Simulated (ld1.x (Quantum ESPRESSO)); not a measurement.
**Logarithmic derivatives: berkelium (Bk), ultrasoft**

* Element: berkelium (Bk)
* Generator: ld1.x (Quantum ESPRESSO) 7.5
* Type: ultrasoft
* Functional: PBEsol
* Relativity: scalar-relativistic
* Frozen core: [Xe] 4f14 5d10
* Valence charge: 19
* Reference configuration: 5f9 6s2 6p6 6d0 7s1 7p0 (charge +1)
* Partial waves: 6s (bound): rcut 1.70, rcutus 1.95 bohr; 7s (bound): rcut 1.70, rcutus 1.95 bohr; 6p (bound): rcut 2.35, rcutus 2.85 bohr; 7p (bound, empty): rcut 2.35, rcutus 2.85 bohr; 6d (bound, empty): rcut 3.90, rcutus 4.55 bohr; 6d channel at -0.05 Ry: rcut 3.90, rcutus 4.55 bohr; 5f (bound): rcut 0.95, rcutus 1.30 bohr; 5f channel at 0.05 Ry: rcut 0.95, rcutus 1.30 bohr
* Local potential: all-electron potential smoothed inside 3.30 bohr (lloc = -1)
* Core correction: Bessel-smoothed model core inside 0.70 bohr
* Augmentation charge: built from norm-conserving waves at rcut, not smoothed further

The phase is arctan(r·u′/u) with u = r·R(r), unwrapped; energies in Ry, scanned from -6 to 5 Ry. A pole is an energy at which the radial function vanishes at the test radius. The pseudo phase is shifted by a multiple of π to meet the all-electron one at the reference energy, and phase errors are pseudo minus all-electron; the curves can meet again beyond the range given. Levels narrower than the energy grid can be missing from the lists of poles. n/a: not evaluated, since a narrow level or a reset projector energy made the automatic matching unsafe.

For each channel, where are the poles, and over which energies does the pseudopotential scatter like the atom?

```json
{"channel": "s", "radius (bohr)": "4.92", "reference energy (Ry)": "-0.68", "poles, all-electron": "-0.46, 1.78", "poles, pseudo": "-0.29, 1.60, 3.26", "unbroken range about the reference energy with phases within 0.05 rad": "not even at the reference energy", "phase error 1 Ry above the reference energy (rad)": "+0.279"}
{"channel": "p", "radius (bohr)": "4.92", "reference energy (Ry)": "-0.37", "poles, all-electron": "0.19, 2.72", "poles, pseudo": "0.15, 0.61, 4.39", "unbroken range about the reference energy with phases within 0.05 rad": "not even at the reference energy", "phase error 1 Ry above the reference energy (rad)": "-2.998"}
{"channel": "d", "radius (bohr)": "4.92", "reference energy (Ry)": "-0.48", "poles, all-electron": "-0.38, 1.31, 4.16", "poles, pseudo": "-0.39", "unbroken range about the reference energy with phases within 0.05 rad": "not even at the reference energy", "phase error 1 Ry above the reference energy (rad)": "+2.279"}
{"channel": "f", "radius (bohr)": "4.92", "reference energy (Ry)": "-0.74", "poles, all-electron": "0.91, 3.08", "poles, pseudo": "0.89, 3.10", "unbroken range about the reference energy with phases within 0.05 rad": "n/a", "phase error 1 Ry above the reference energy (rad)": "n/a"}
```

A Bessel basis up to 400 Ry misses an occupied level by 0.32 Ry, so cutoffs and ghosts were not judged. Its overlap operator is not positive definite in a basis up to 400 Ry (lowest eigenvalue d -0.05), so the file is unfit for use: the generalised eigenproblem breaks down once the basis is large enough, and its test numbers describe a broken file. The potential misses its own reference levels by up to 1.0 eV.

Phases in the s channel:

| E (Ry) | all-electron | pseudo |
| --- | --- | --- |
| -6.00 | 1.483 | 1.483 |
| -5.48 | 1.479 | 1.478 |
| -4.96 | 1.473 | 1.473 |
| -4.44 | 1.467 | 1.466 |
| -3.92 | 1.459 | 1.458 |
| -3.40 | 1.448 | 1.448 |
| -2.88 | 1.435 | 1.433 |
| -2.36 | 1.414 | 1.413 |
| -1.84 | 1.381 | 1.378 |
| -1.32 | 1.302 | 1.299 |
| -0.80 | 0.196 | 0.666 |
| -0.28 | -1.680 | -1.575 |
| 0.24 | -2.015 | -1.817 |
| 0.76 | -4.234 | -3.671 |
| 1.28 | -4.617 | -4.611 |
| 1.80 | -4.715 | -4.773 |
| 2.32 | -4.787 | -6.826 |
| 2.84 | -4.910 | -7.786 |
| 3.36 | -6.115 | -7.865 |
| 3.88 | -7.655 | -7.927 |
| 4.40 | -7.780 | -8.046 |
| 4.92 | -7.831 | -9.494 |

Time and hardware: the calculation behind this took 3.6 s of wall time on one thread (processor not recorded).
